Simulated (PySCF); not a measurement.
## Finite-field polarisability of Zr⁺ (zirconium, charge +1)

[Kr] 4d2 5s1, high-spin 4F determinant. Computed with PySCF 2.14 in aug-cc-pVDZ-PP with ECP28MDF (5s5p4d2f, 54 functions), with a scalar-relativistic core potential. Frozen: 4s2 4p6. Energy changes in a uniform field (μhartree):

| axis | F (au) | HF | MP2 | CCSD | CCSD(T) |
| --- | --- | --- | --- | --- | --- |
| x | 0.0016 | -104.876 | -100.374 | -100.250 | -100.266 |
| x | 0.0032 | -419.624 | -401.714 | -401.330 | -401.408 |
| y | 0.0016 | -104.876 | -100.374 | -100.250 | -100.266 |
| y | 0.0032 | -419.624 | -401.714 | -401.330 | -401.408 |
| z | 0.0016 | -104.834 | -100.331 | -100.195 | -100.209 |
| z | 0.0032 | -418.965 | -401.030 | -400.475 | -400.530 |

(1) Derive α along x at CCSD(T) from the two fields.

(2) And the mean polarisability at each level?

A double-zeta set is small for polarisabilities.

Results:

(1) With ΔE = −αF²/2 − γF⁴/24, α = −(16 ΔE(F) − ΔE(2F))/(6F²) = 78.31 bohr³.

(2) HF 81.93, MP2 78.40, CCSD 78.30, CCSD(T) 78.31 bohr³.
